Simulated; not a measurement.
Values are calculated unless marked as measured or tabulated.
All-electron atom: Pr III in [Xe] 4f3. Level of theory: Dirac Kohn-Sham, LDA (Slater exchange, Perdew-Wang correlation), spin-unpolarised, spherical densities, finite nucleus; open shells fill j = l - 1/2 first; Fermi nuclear charge, rms radius 4.8919 fm (a radial shooting solver on a logarithmic mesh with Libxc functionals).

Normalised radial functions P(r) = r R(r) (large component), r in bohr:

r           4d5/2    5p1/2
0.001968   0.0000   0.0047
0.002604   0.0001   0.0069
0.003445   0.0001   0.0100
0.004559   0.0003   0.0149
0.006032   0.0007   0.0222
0.007981   0.0016   0.0331
0.01056    0.0035   0.0491
0.01397    0.0075   0.0718
0.01849    0.0158   0.1022
0.02446    0.0324   0.1394
0.03236    0.0643   0.1784
0.04282    0.1218   0.2066
0.05666    0.2175   0.2025
0.07497    0.3594   0.1403
0.09919    0.5356   0.0067
0.1312     0.6924  -0.1695
0.1736     0.7230  -0.2965
0.2298     0.5017  -0.2511
0.304     -0.0169   0.0118
0.4022    -0.6877   0.3441
0.5322    -1.1928   0.4511
0.7042    -1.2693   0.1551
0.9317    -0.9518  -0.3853
1.233     -0.5126  -0.8064
1.631     -0.1929  -0.8699
2.158     -0.0476  -0.6300
2.856     -0.0070  -0.3151
3.778     -0.0005  -0.1035
4.999     0.0000  -0.0202

4d5/2: eigenvalue -121.34 eV, 1 radial node at r = 0.302 bohr, <r> = 0.733 bohr, 90 % of the charge inside 1.10 bohr. 5p1/2: eigenvalue -36.256 eV, 3 radial nodes at r = 0.100, 0.301, 0.767 bohr, <r> = 1.69 bohr, 90 % of the charge inside 2.48 bohr.

Run time: the run behind this took 0.18 s (wall time) on one thread of Arm Neoverse N1. The host was shared with other jobs, which can slow a run.
